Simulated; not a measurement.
Saddle point of C₂H₁₄AlNOSi₂, singlet (C₂H₁₂AlNSi₂ ([CH3][Al]([CH3])[N]([SiH3])[SiH3]) + H₂O → CH₁₀AlNOSi₂ ([CH3][Al]([OH])[N]([SiH3])[SiH3]) + CH₄; bonds formed: C2–H7; dative contacts that become bonds: Al1–O8; bonds broken: Al1–C2, H7–O8), PBE0-D4/def2-TZVP structure:

| atom | x (Å) | y (Å) | z (Å) |
| --- | --- | --- | --- |
| Al1 | 0.4314 | 0.5835 | -0.3553 |
| C2 | 0.9233 | 1.5472 | 1.4701 |
| C3 | 1.9856 | 0.2912 | -1.4826 |
| N4 | -0.7231 | -0.8032 | -0.0907 |
| Si5 | -2.3352 | -0.6312 | 0.4748 |
| Si6 | -0.1399 | -2.4106 | -0.3487 |
| H7 | 0.0088 | 2.1330 | 0.4505 |
| O8 | -0.5003 | 2.1753 | -0.6214 |
| H9 | 0.2625 | 1.8662 | 2.2819 |
| H10 | 1.2849 | 0.5604 | 1.7986 |
| H11 | 1.7944 | 2.2053 | 1.4498 |
| H12 | 1.6970 | -0.0823 | -2.4703 |
| H13 | 2.6780 | -0.4392 | -1.0536 |
| H14 | 2.5442 | 1.2190 | -1.6355 |
| H15 | -2.5071 | -1.0093 | 1.9045 |
| H16 | -2.7521 | 0.8016 | 0.3562 |
| H17 | -3.2982 | -1.4370 | -0.3241 |
| H18 | -0.0950 | -2.7841 | -1.7894 |
| H19 | 1.2373 | -2.5660 | 0.2007 |
| H20 | -1.0344 | -3.3788 | 0.3492 |
| H21 | -1.4619 | 2.1590 | -0.5650 |

Energies are electronic, without zero-point energy. Barriers and step energies count from the start structure reached by relaxing down the imaginary mode; all methods use the PBE0-D4 structures, on which another method's saddle can fall below an end. Basis: def2-TZVPP, with def2-QZVPP for the basis limit; cores frozen in the correlated methods. B3LYP uses VWN-RPA correlation. Extrapolation: Hartree–Fock as exp(−7.88 √X), correlation as X^−2.97.

```tsv
method	barrier (kcal/mol)	step energy (kcal/mol)
SPW92	9.98	-12.74
PBE-D4	13.39	-17.03
BLYP-D4	15.48	-20.41
r2SCAN-D4	14.58	-18.01
B97M-V	?	-18.48
PBE0-D4	?	-16.42
B3LYP-D4	17.50	-19.72
r2SCAN0-D4	16.84	-17.38
BHLYP-D4	20.96	-19.47
CAM-B3LYP-D4	17.90	-19.33
wB97X-V	18.32	-18.31
wB97M-V	18.45	-17.79
B2PLYP	17.90	-20.30
PBE-QIDH	17.93	-17.04
RPA on PBE	18.84	-18.65
HF	?	-23.08
MP2	17.57	-18.70
CCSD	20.62	-18.92
CCSD(T)	19.12	-18.31
```

(1) Fill in the withheld barriers. (To be estimated.)

The T1 diagnostic stays at or below 0.012.

Answers

(1) By the calculation: B97M-V 18.77; PBE0-D4 16.22; HF 27.69 kcal/mol. Each is the energy of the saddle less that of the start structure, by the same method.

For comparison, the barrier by CCSD(T) at an estimated basis limit (MP2 extrapolated from triple and quadruple zeta, plus CCSD(T) − MP2 in triple zeta) is 18.90 kcal/mol.

The step is the kind of ligand exchange by which a precursor binds to a hydroxyl group, or is hydrolysed, in atomic layer deposition of oxides. Here a small cluster stands in for the surface site.

Labels in which every atom is bracketed show which atoms are joined, not bond orders.

For scale, one of the runs: CCSD(T)/def2-TZVPP, 446 basis functions, launched by `dft run in.yaml --threads 4 --pin off --events-out ev --progress --plain --max-ram 46080MiB --backend cuda --devices 0, --max-vram 37GiB`. The run took 41 s on 4 CPU threads of an AMD EPYC 7R13 and a share of one NVIDIA H100 (shared host), with 0.93 GiB of host memory at its peak.
